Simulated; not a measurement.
`C=C[SiH2]O[SiH3]` + HI → `C=C[SiH2]I` + silanol at 700 K and 1 bar (ligand exchange at the Si–O bond).

Program: an electronic-structure code. Geometries: PBE0-D4/def2-TZVP. ΔE: electronic, gas phase. CCSD(T)/CBS adds triple-zeta CCSD(T) − MP2 to the extrapolated MP2 energy (def2 sets, frozen cores). Elements past krypton have def2 core potentials. For I outer-core shells are correlated without core-valence functions, which leaves a few kJ/mol of doubt a bond. Each species was taken in one conformer, which may not be the lowest.

```csv
species,CCSD(T)/CBS energy (Eh),H − E (kJ/mol),S (J/(mol·K))
`C=C[SiH2]O[SiH3]`,-734.31143,328.9,527.4
HI,-298.03592,34.6,231.7
`C=C[SiH2]I`,-665.64962,225.0,439.2
`O[SiH3]`,-366.69042,144.6,321.6
```

H − E and S are ideal-gas, rigid-rotor, harmonic terms from PBE0-D4/def2-TZVP, for one conformer and one mirror image of each species. 1 Eh = 2625.50 kJ/mol, R = 8.31446 J/(mol·K).

**Question.** By hand: ΔE, ΔH, ΔS and ΔG.

**Answer.** ΔE = (-665.64962) + (-366.69042) − (-734.31143) − (-298.03592) = 0.00731 Eh = 19.2 kJ/mol. Δ(H − E) = 225.0 + 144.6 − 328.9 − 34.6 = 6.1, so ΔH = 25.3 kJ/mol. ΔS = 439.2 + 321.6 − 527.4 − 231.7 = 1.7 J/(mol·K). ΔG = 25.3 − 700 × (1.7)/1000 = 24.1 kJ/mol.

**Question.** By hand: the equilibrium constant, and the temperature at which ΔG would vanish if ΔH and ΔS stayed fixed.

**Answer.** log₁₀ K = −ΔG/(RT ln 10) = -1.8. ΔG = 0 at ΔH/ΔS = 14882 K, far beyond where these terms or the molecules hold.

The number of gas molecules stays the same, so ΔS is small and ΔH decides. A doubt of 5 kJ/mol in ΔE shifts log₁₀ K by 0.4 here. Other conformers and mirror images would add mixing entropy, several J/(mol·K) or more a flexible species. Modes under 60 cm⁻¹, often nearly free rotors, make the harmonic entropy too high. These are equilibria of isolated gas molecules and say nothing of rates. Largest T1 diagnostic: 0.011 (customary marks: 0.02 for closed shells, 0.045 for open ones).

Wall times of runs on species here (2 to 13 atoms): PBE0-D4/def2-TZVP relaxation (4 runs), 2 s to 1.7 min each; PBE0-D4/def2-TZVP vibrational analysis (4 runs), 3.6 s to 3.6 min each. They ran on 2 to 4 threads of Arm Neoverse V1 (where recorded). Some hosts were shared, so the times are rough. The program was a development build.
